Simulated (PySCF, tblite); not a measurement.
A database entry of computed molecular properties. Lists by class give the value and the number of equivalent atoms.

```json
{
 "formula": "C6H11NO",
 "smiles": "C[C+](C)[CH]CNC=O",
 "charge": 1,
 "multiplicity": 2,
 "geometry_level": "GFN2-xTB",
 "atoms_angstrom": [
  ["C", -2.053, 1.2, 0.166],
  ["C", -1.069, 0.195, -0.266],
  ["C", -1.485, -1.224, -0.29],
  ["C", 0.237, 0.599, -0.578],
  ["C", 1.253, -0.299, -1.246],
  ["N", 2.406, -0.408, -0.356],
  ["C", 2.228, 0.108, 0.836],
  ["O", 1.171, 0.681, 1.106],
  ["H", -2.509, 0.902, 1.112],
  ["H", -2.879, 1.242, -0.551],
  ["H", -1.623, 2.191, 0.267],
  ["H", -2.512, -1.334, 0.043],
  ["H", -0.843, -1.827, 0.355],
  ["H", -1.407, -1.646, -1.294],
  ["H", 0.382, 1.661, -0.743],
  ["H", 1.573, 0.141, -2.195],
  ["H", 0.853, -1.299, -1.434],
  ["H", 3.238, -0.897, -0.652],
  ["H", 3.028, 0.023, 1.576]
 ],
 "electronic_structure_code": "PySCF",
 "results": {
  "GFN2-xTB geometry": {
   "point_group": "C1",
   "rotational_constants_GHz": [3.722, 1.433, 1.245]
  },
  "GFN2-xTB harmonic vibrations, gas phase": {
   "strongest_ir_bands_cm-1_km_per_mol_modes": [
    [283.8, 144.1, 1],
    [597.9, 63.6, 1],
    [1264.9, 63.6, 1],
    [1352.2, 151.0, 1],
    [1634.5, 452.2, 1],
    [3440.6, 100.9, 1]
   ],
   "zpe_kcal_per_mol": 99.5
  },
  "UKS B3LYP, pcH-1 on C H N O, non-relativistic, mean-field spin-orbit, GIAO": {
   "g_iso": 2.00268,
   "g_tensor": [2.00205, 2.00243, 2.00356],
   "s2": 0.755,
   "a_iso_by_class_MHz": [
    ["17O", -96.6, 1],
    ["1H", 60.0, 3],
    ["1H", 58.3, 1],
    ["1H", 50.9, 3],
    ["13C", 44.3, 1]
   ],
   "spin_populations_mulliken_by_atom": [-0.04, 0.56, -0.04, 0.17, -0.01, 0.01, -0.02, 0.21, 0.03, 0.04, 0.0, 0.0, 0.03, 0.03, 0.0, 0.0, 0.0, 0.0, 0.03]
  }
 }
}
```

The zero-point energy, half the sum of the 51 harmonic wavenumbers, equals 34790 cm⁻¹ or 416 kJ/mol. The rotational constants make it an asymmetric top with κ = (2B − A − C)/(A − C) = -0.85, nearer the prolate limit (−1).

 In GFN2-xTB open shells enter through the occupations alone, without spin polarisation, so single modes can be far off. Hyperfine couplings depend on the geometry, which wasn't re-optimised at a DFT level. The unpaired spin is shared among atoms: the largest Mulliken spin population is 0.56. Couplings of like nuclei are plain means over topologically equivalent atoms, as if these changed places fast (by rotation of a methyl-like group, say); in this geometry the members of some sets differ.

Conformer computed: `[CH3:1][C+:2]([CH3:3])[CH:4][CH2:5][NH:6][CH:7]=[O:8]`: C1–C2–C4–C5 -169°, C2–C4–C5–N6 -121°, C4–C5–N6–C7 9°, C5–N6–C7–O8 -3°.

One conformer stands for the species.

Wall time with 19 atoms in the input: PySCF, 1.8 min, on one thread of Intel Xeon Platinum 8259CL. Time covers all that its run computed. The hosts were shared, so times are rough.
